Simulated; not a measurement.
Reactions of CH₉GePSi (`[CH3][GeH]([SiH3])[PH2]`).

Isolated molecules relaxed with PBE0-D4/def2-TZVP; ΔE leaves out vibrations. CCSD(T)/CBS is the MP2 limit (def2-TZVPP, def2-QZVPP) plus CCSD(T) − MP2 in def2-TZVPP, frozen cores. This one scheme is used for every species, atoms too. DFT in def2-TZVPP. Open shells (•) are unrestricted, without spin–orbit coupling. Spin–orbit coupling would lower the free atoms: a little for C, Si; clearly for Ge. Bonds to Ga, Ge are less sure, by a few kJ/mol each and by 10 to 20 or more in all where they break to atoms, as the def2 sets lack core-valence functions. Scalar relativity is left out up to krypton. One conformer a species, not always the lowest.

```csv
reaction,CCSD(T)/CBS(def2) (eV)
`[CH3][GeH]([SiH3])[PH2]` + CH₄ → `[CH3][GeH]([CH3])[SiH3]` + PH₃,0.51
`[CH3][GeH]([SiH3])[PH2]` + H–F → `[CH3][GeH]([F])[SiH3]` + PH₃,-0.26
`[CH3][GeH]([SiH3])[PH2]` → `[CH3][GeH]` + `[SiH3]P`,?
`[CH3][GeH]([SiH3])[PH2]` + CH₃OH → `C[O][GeH]([CH3])[SiH3]` + PH₃,?
`[CH3][GeH]([SiH3])[PH2]` + `[CH3][GaH][SiH3]` → `[CH3][Ga]([SiH3])[GeH]([CH3])[SiH3]` + PH₃,-0.22
`[CH3][GeH]([SiH3])[PH2]` + HCl → `[CH3][GeH]([SiH3])[Cl]` + PH₃,-0.51
`[CH3][GeH]([SiH3])[PH2]` + H₂S → `[CH3][GeH]([SiH3])[SH]` + PH₃,-0.21
`[CH3][GeH]([SiH3])[PH2]` → C• + Ge• + 9 H• + P• + Si•,41.20
```

Fill in the missing values. (Estimate.)

Computed: `[CH3][GeH]([SiH3])[PH2]` → `[CH3][GeH]` + `[SiH3]P`: +1.98 eV; `[CH3][GeH]([SiH3])[PH2]` + CH₃OH → `C[O][GeH]([CH3])[SiH3]` + PH₃: +0.03 eV.

Largest T1 diagnostic: 0.013, for `[SiH3]P`.

Wall times of runs on species here (2 to 19 atoms): PBE0-D4/def2-TZVPP single point (16 runs), 0.15 to 13 s each on 2 to 4 threads, plus one NVIDIA H100 GPU for 2 of the runs; PBE0-D4/def2-TZVP vibrational analysis (12 runs), 1.2 s to 4.6 min each on 2 to 4 threads, plus one NVIDIA H100 GPU for one of the runs. They ran on various AMD EPYC and Arm Neoverse processors (where recorded). Some hosts and some GPUs were shared, so the times are rough. The program was a development build.
